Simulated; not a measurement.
Computed with an electronic-structure code.

A structure relaxed at PBE0-D4/def2-TZVP, charge 0, multiplicity 1:

Cartesian coordinates in Å:
```
C -1.163 0.085 -1.590
B 0.126 -0.482 -0.911
F 0.497 -1.727 -1.235
C 1.004 0.279 0.120
Si 0.366 0.017 1.872
H -0.890 0.453 -2.587
H -1.606 0.923 -1.050
H -1.920 -0.688 -1.743
H 0.980 1.360 -0.047
H 2.043 -0.067 0.108
H -1.034 0.506 1.988
H 0.391 -1.425 2.230
H 1.207 0.765 2.844
```

(1) Give its formula and SMILES.

(2) Point group (tolerance 0.08 Å, 0.16 Å for H)?

(3) Summarise the bond lengths by kind.

Results:

(1) C2H8BFSi, `CB(F)C[SiH3]`.

(2) C1.

(3) 2 × B–C 1.554 to 1.563 Å; 5 × C–H 1.091 to 1.098 Å; 1 × B–F 1.339 Å; 1 × C–Si 1.883 Å; 3 × H–Si 1.486 to 1.488 Å.

Wall-clock time of a run on this molecule: PBE0-D4/def2-TZVP vibrational analysis, 99 s. It ran on 4 threads of Intel Xeon 6975P-C. Shared host; development build.
